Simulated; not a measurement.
TaC8⁺, 9 atoms. Hardware: 4 threads of Arm Neoverse V1 on a shared host.

In the def2 sets Ta takes a core potential; there is no spin–orbit coupling. Correlated methods freeze 8 core orbitals; core or outer-core shells of Ta are correlated, in sets that lack core-valence functions.

Task: How many basis functions does each of these runs have, and roughly what does it cost? PBE0-D4/def2-TZVP, charge 1 singlet, energy, from earlier orbitals; LC-ωPBE/def2-TZVP, charge 1 singlet, energy, from earlier orbitals; PBE0-D4/def2-SVP, charge 1 singlet, energy, from earlier orbitals; r2SCAN-D4/def2-TZVP, charge 1 singlet, energy, from earlier orbitals; r2SCANh-D4/def2-TZVP, charge 1 singlet, energy, from earlier orbitals; MP2/def2-TZVP, charge 1 singlet, energy, from earlier orbitals; PBE-D4/def2-TZVP, charge 1 singlet, energy and forces, from earlier orbitals; BHLYP-D4/def2-TZVP, charge 1 singlet, energy, from earlier orbitals; PBE-D4/def2-SVP, charge 1 singlet, relaxation, 8 steps; PBE-D4/def2-SVP, charge 1 singlet, energy, from earlier orbitals; CCSD(T)/def2-SVP, charge 1 singlet, energy, from earlier orbitals.

Result: Other jobs shared the machine, so times can vary by a factor of up to 3. A dash marks memory too small to be measured apart from the calling script's.

```json
{"run": "PBE-D4/def2-SVP, charge 1 singlet, energy, from earlier orbitals", "functions": "144", "fitting or Cholesky vectors": "1568", "wall time": "3.5 s", "peak host memory (GiB)": "–"}
{"run": "PBE-D4/def2-TZVP, charge 1 singlet, energy and forces, from earlier orbitals", "functions": "288", "fitting or Cholesky vectors": "1777", "wall time": "6.5 s", "peak host memory (GiB)": "–"}
{"run": "PBE0-D4/def2-SVP, charge 1 singlet, energy, from earlier orbitals", "functions": "144", "fitting or Cholesky vectors": "1594", "wall time": "7 s", "peak host memory (GiB)": "–"}
{"run": "PBE-D4/def2-SVP, charge 1 singlet, relaxation, 8 steps", "functions": "144", "fitting or Cholesky vectors": "1568", "wall time": "14 s", "peak host memory (GiB)": "–"}
{"run": "LC-ωPBE/def2-TZVP, charge 1 singlet, energy, from earlier orbitals", "functions": "288", "fitting or Cholesky vectors": "1777", "wall time": "16 s", "peak host memory (GiB)": "1.3"}
{"run": "PBE0-D4/def2-TZVP, charge 1 singlet, energy, from earlier orbitals", "functions": "288", "fitting or Cholesky vectors": "1848", "wall time": "21 s", "peak host memory (GiB)": "1.5"}
{"run": "r2SCAN-D4/def2-TZVP, charge 1 singlet, energy, from earlier orbitals", "functions": "288", "fitting or Cholesky vectors": "1777", "wall time": "23 s", "peak host memory (GiB)": "1.1"}
{"run": "BHLYP-D4/def2-TZVP, charge 1 singlet, energy, from earlier orbitals", "functions": "288", "fitting or Cholesky vectors": "2228", "wall time": "24 s", "peak host memory (GiB)": "1.5"}
{"run": "MP2/def2-TZVP, charge 1 singlet, energy, from earlier orbitals", "functions": "288", "fitting or Cholesky vectors": "1957", "wall time": "28 s", "peak host memory (GiB)": "1.1"}
{"run": "r2SCANh-D4/def2-TZVP, charge 1 singlet, energy, from earlier orbitals", "functions": "288", "fitting or Cholesky vectors": "1777", "wall time": "29 s", "peak host memory (GiB)": "1.4"}
{"run": "CCSD(T)/def2-SVP, charge 1 singlet, energy, from earlier orbitals", "functions": "144", "fitting or Cholesky vectors": "1483", "wall time": "4.2 min", "peak host memory (GiB)": "1.5"}
```
